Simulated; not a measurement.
Species: the uranium ion U43+. Configuration: [Kr] 4d10 4f3.

Calculated with a radial shooting solver on a logarithmic mesh with Libxc functionals: scalar-relativistic Kohn-Sham, PBEsol, spin-polarised, spherical densities, finite nucleus; open shells are filled with parallel spins first (spin-orbit coupling, left out, can overturn this in heavy ions); Fermi nuclear charge, rms radius 5.8571 fm.

Energy parts (eV):
total: -729744.04
kinetic: 862025.30
electron-nucleus: -1754585.72
Hartree: 173408.84
exchange-correlation: -10592.46

Orbitals (lengths in bohr, moments of r in powers of bohr; r(max) is where P^2 peaks):
[
 {"orbital": "1s down", "occ.": "1", "eigenvalue (eV)": "-117726.0", "<1/r>": "122.5", "<r>": "0.01366", "<r^4>": "1.962e-07", "r(max)": "0.008134"},
 {"orbital": "1s up", "occ.": "1", "eigenvalue (eV)": "-117726.0", "<1/r>": "122.5", "<r>": "0.01366", "<r^4>": "1.962e-07", "r(max)": "0.008134"},
 {"orbital": "2s up", "occ.": "1", "eigenvalue (eV)": "-23511.79", "<1/r>": "28.89", "<r>": "0.05734", "<r^4>": "0.00002687", "r(max)": "0.04833"},
 {"orbital": "2s down", "occ.": "1", "eigenvalue (eV)": "-23511.55", "<1/r>": "28.89", "<r>": "0.05734", "<r^4>": "0.00002686", "r(max)": "0.04833"},
 {"orbital": "2p up", "occ.": "3", "eigenvalue (eV)": "-19862.02", "<1/r>": "24.15", "<r>": "0.05340", "<r^4>": "0.00002441", "r(max)": "0.04127"},
 {"orbital": "2p down", "occ.": "3", "eigenvalue (eV)": "-19861.81", "<1/r>": "24.15", "<r>": "0.05340", "<r^4>": "0.00002440", "r(max)": "0.04127"},
 {"orbital": "3s up", "occ.": "1", "eigenvalue (eV)": "-7292.325", "<1/r>": "10.71", "<r>": "0.1473", "<r^4>": "0.0009258", "r(max)": "0.1365"},
 {"orbital": "3s down", "occ.": "1", "eigenvalue (eV)": "-7287.058", "<1/r>": "10.71", "<r>": "0.1472", "<r^4>": "0.0009241", "r(max)": "0.1365"},
 {"orbital": "3p up", "occ.": "3", "eigenvalue (eV)": "-6275.041", "<1/r>": "9.377", "<r>": "0.1511", "<r^4>": "0.001091", "r(max)": "0.1391"},
 {"orbital": "3p down", "occ.": "3", "eigenvalue (eV)": "-6269.487", "<1/r>": "9.384", "<r>": "0.1510", "<r^4>": "0.001089", "r(max)": "0.1391"},
 {"orbital": "3d up", "occ.": "5", "eigenvalue (eV)": "-5397.899", "<1/r>": "8.695", "<r>": "0.1373", "<r^4>": "0.0008320", "r(max)": "0.1137"},
 {"orbital": "3d down", "occ.": "5", "eigenvalue (eV)": "-5393.588", "<1/r>": "8.701", "<r>": "0.1372", "<r^4>": "0.0008294", "r(max)": "0.1136"},
 {"orbital": "4s up", "occ.": "1", "eigenvalue (eV)": "-3055.010", "<1/r>": "4.941", "<r>": "0.3051", "<r^4>": "0.01538", "r(max)": "0.2963"},
 {"orbital": "4s down", "occ.": "1", "eigenvalue (eV)": "-3047.904", "<1/r>": "4.935", "<r>": "0.3053", "<r^4>": "0.01543", "r(max)": "0.2964"},
 {"orbital": "4p up", "occ.": "3", "eigenvalue (eV)": "-2698.241", "<1/r>": "4.422", "<r>": "0.3226", "<r^4>": "0.01969", "r(max)": "0.3132"},
 {"orbital": "4p down", "occ.": "3", "eigenvalue (eV)": "-2691.683", "<1/r>": "4.416", "<r>": "0.3229", "<r^4>": "0.01976", "r(max)": "0.3134"},
 {"orbital": "4d up", "occ.": "5", "eigenvalue (eV)": "-2355.033", "<1/r>": "4.085", "<r>": "0.3246", "<r^4>": "0.02140", "r(max)": "0.3106"},
 {"orbital": "4d down", "occ.": "5", "eigenvalue (eV)": "-2348.456", "<1/r>": "4.079", "<r>": "0.3250", "<r^4>": "0.02150", "r(max)": "0.3108"},
 {"orbital": "4f up", "occ.": "3", "eigenvalue (eV)": "-2024.952", "<1/r>": "3.820", "<r>": "0.3023", "<r^4>": "0.01709", "r(max)": "0.2586"},
 {"orbital": "4f down", "occ.": "0", "eigenvalue (eV)": "-2017.028", "<1/r>": "3.815", "<r>": "0.3028", "<r^4>": "0.01723", "r(max)": "0.2589"}
]

The highest occupied level is 4f up at -2025.0 eV. The spin density at the nucleus is -59.9 e/bohr^3 (1s 0.1, 2s -16.1, 3s -132.1, 4s 88.1). The electron density at the nucleus is 6.749e+06 e/bohr^3 (large components only).

The calculation behind this took 0.21 s of wall time on one thread (processor not recorded).
